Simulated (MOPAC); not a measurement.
MOPAC input (AM1):

```
AM1 1SCF UHF MS=0.5 GEO-OK AUX(PRECISION=9) THREADS=1
C5H10N

C    -1.58664186 1    0.37584990 1    0.12315250 1
C    -1.20105588 1   -1.08023296 1   -0.25381804 1
C     0.32611411 1   -1.07369064 1   -0.44818871 1
C     0.81190637 1    0.10471824 1    0.42597829 1
C    -0.26821345 1    1.17066010 1    0.13285936 1
N     2.15240555 1    0.52581073 1    0.17060590 1
H    -2.05129711 1    0.40243011 1    1.10961106 1
H    -2.30460105 1    0.80723904 1   -0.57457277 1
H    -1.47707852 1   -1.76598344 1    0.54822265 1
H    -1.71367993 1   -1.42424801 1   -1.15229051 1
H     0.58202676 1   -0.86048649 1   -1.49061163 1
H     0.80261963 1   -2.01520309 1   -0.17751167 1
H     0.73728716 1   -0.18780989 1    1.47957011 1
H    -0.25634316 1    1.98374311 1    0.85778995 1
H    -0.07025835 1    1.60272856 1   -0.85290100 1
H     2.19183000 1    0.79308712 1   -0.82144788 1
```

From the output:

```
                                                       MOPAC v23.2.5 Linux

          FINAL HEAT OF FORMATION =         20.23249 KCAL/MOL =      84.65274 KJ/MOL

          COSMO AREA              =        131.01 SQUARE ANGSTROMS
          COSMO VOLUME            =        122.91 CUBIC ANGSTROMS

          IONIZATION POTENTIAL    =         10.631091 EV
          ALPHA SOMO LUMO (EV)    =        -10.688  3.389
          BETA  SOMO LUMO (EV)    =        -10.631  0.650
          NO. OF ALPHA ELECTRONS  =         18
          NO. OF BETA  ELECTRONS  =         17
          MOLECULAR WEIGHT        =         84.1407         POINT GROUP:  Cs

          MOLECULAR DIMENSIONS (Angstroms)

            Atom       Atom       Distance
            H    16    H     9     4.67822
            H    12    H     8     4.14433
            H    13    H    10     3.20966

          SCF CALCULATIONS        =          1

   ATOM   CHEMICAL          X               Y               Z
  NUMBER   SYMBOL      (ANGSTROMS)     (ANGSTROMS)     (ANGSTROMS)

     1       C         -1.58664186  *   0.37584990  *   0.12315250  *
     2       C         -1.20105588  *  -1.08023296  *  -0.25381804  *
     3       C          0.32611411  *  -1.07369064  *  -0.44818871  *
     4       C          0.81190637  *   0.10471824  *   0.42597829  *
     5       C         -0.26821345  *   1.17066010  *   0.13285936  *
     6       N          2.15240555  *   0.52581073  *   0.17060590  *
     7       H         -2.05129711  *   0.40243011  *   1.10961106  *
     8       H         -2.30460105  *   0.80723904  *  -0.57457277  *
     9       H         -1.47707852  *  -1.76598344  *   0.54822265  *
    10       H         -1.71367993  *  -1.42424801  *  -1.15229051  *
    11       H          0.58202676  *  -0.86048649  *  -1.49061163  *
    12       H          0.80261963  *  -2.01520309  *  -0.17751167  *
    13       H          0.73728716  *  -0.18780989  *   1.47957011  *
    14       H         -0.25634316  *   1.98374311  *   0.85778995  *
    15       H         -0.07025835  *   1.60272856  *  -0.85290100  *
    16       H          2.19183000  *   0.79308712  *  -0.82144788  *

                             CARTESIAN COORDINATES

   1    C       -1.586641860     0.375849900     0.123152500
   2    C       -1.201055880    -1.080232960    -0.253818040
   3    C        0.326114110    -1.073690640    -0.448188710
   4    C        0.811906370     0.104718240     0.425978290
   5    C       -0.268213450     1.170660100     0.132859360
   6    N        2.152405550     0.525810730     0.170605900
   7    H       -2.051297110     0.402430110     1.109611060
   8    H       -2.304601050     0.807239040    -0.574572770
   9    H       -1.477078520    -1.765983440     0.548222650
  10    H       -1.713679930    -1.424248010    -1.152290510
  11    H        0.582026760    -0.860486490    -1.490611630
  12    H        0.802619630    -2.015203090    -0.177511670
  13    H        0.737287160    -0.187809890     1.479570110
  14    H       -0.256343160     1.983743110     0.857789950
  15    H       -0.070258350     1.602728560    -0.852901000
  16    H        2.191830000     0.793087120    -0.821447880

           Empirical Formula: C5 H10 N  =    16 atoms

      MOLECULAR POINT GROUP   :   Cs

          ALPHA EIGENVALUES
 -39.53704 -33.58063 -29.85915 -27.04687 -21.58645 -21.53807 -17.09819 -16.60563
 -14.86494 -14.64252 -13.96742 -13.41368 -12.55789 -12.49369 -12.08806 -11.53249
 -11.13562 -10.68779   3.38939   3.42583   3.46738   4.00381   4.08992   4.10476
   4.27931   4.43989   4.46779   4.61788   4.87273   4.94778   5.01046   5.10732
   5.14565   5.61862

           BETA EIGENVALUES
 -39.34385 -32.47376 -29.78916 -26.13215 -21.51694 -21.36767 -17.01531 -16.46195
 -14.63443 -14.45297 -13.79595 -12.60324 -12.51762 -12.45694 -11.96811 -11.51617
 -10.63109   0.64963   3.44001   3.59620   3.63214   4.12145   4.15696   4.27506
   4.34845   4.50948   4.63466   4.65815   4.89036   4.95471   5.03794   5.13569
   5.22131   5.96834

              NET ATOMIC CHARGES AND DIPOLE CONTRIBUTIONS

  ATOM NO.   TYPE          CHARGE      No. of ELECS.   s-Pop       p-Pop
    1          C          -0.156363        4.1564     1.22095     2.93541
    2          C          -0.156363        4.1564     1.22095     2.93541
    3          C          -0.161152        4.1612     1.22523     2.93593
    4          C          -0.119727        4.1197     1.22636     2.89337
    5          C          -0.161152        4.1612     1.22523     2.93593
    6          N          -0.146439        5.1464     1.79042     3.35602
    7          H           0.082776        0.9172     0.91722
    8          H           0.085044        0.9150     0.91496
    9          H           0.082776        0.9172     0.91722
   10          H           0.085044        0.9150     0.91496
   11          H           0.078185        0.9218     0.92181
   12          H           0.095471        0.9045     0.90453
   13          H           0.116439        0.8836     0.88356
   14          H           0.095471        0.9045     0.90453
   15          H           0.078185        0.9218     0.92181
   16          H           0.101807        0.8982     0.89819
 DIPOLE           X         Y         Z       TOTAL
 POINT-CHG.    -1.049    -0.223    -0.211     1.093
 HYBRID        -0.716     0.022    -0.815     1.085
 SUM           -1.765    -0.202    -1.027     2.052

          ATOMIC ORBITAL ELECTRON POPULATIONS

     Atom    s        px        py        pz
    1  C   1.22095   0.96477   0.94674   1.02390
    2  C   1.22095   0.94769   0.96510   1.02262
    3  C   1.22523   0.95745   0.98258   0.99589
    4  C   1.22636   0.90846   0.95974   1.02517
    5  C   1.22523   0.93993   0.97178   1.02422
    6  N   1.79042   1.14524   1.02609   1.18469
    7  H   0.91722
    8  H   0.91496
    9  H   0.91722
   10  H   0.91496
   11  H   0.92181
   12  H   0.90453
   13  H   0.88356
   14  H   0.90453
   15  H   0.92181
   16  H   0.89819

                    (SZ)    =    0.500000
                    (S**2)  =    0.756195

          ATOMIC ORBITAL SPIN POPULATIONS

    Atom   Total    s     px     py     pz
         Atomic
    1  C -0.0025 -0.001 -0.002 -0.000 -0.000
    2  C -0.0025 -0.001 -0.001 -0.000 -0.001
    3  C  0.0631  0.009  0.011  0.027  0.017
    4  C -0.0944 -0.010 -0.034 -0.037 -0.013
    5  C  0.0631  0.009  0.029  0.020  0.006
    6  N  1.0159  0.025  0.079  0.831  0.081
    7  H  0.0002  0.000
    8  H  0.0015  0.001
    9  H  0.0002  0.000
   10  H  0.0015  0.001
   11  H -0.0033 -0.003
   12  H -0.0030 -0.003
   13  H  0.0036  0.004
   14  H -0.0030 -0.003
   15  H -0.0033 -0.003
   16  H -0.0370 -0.037

 **********************
 *                    *
```

The geometry given is a B3LYP-D3(BJ)/def2-TZVP minimum.
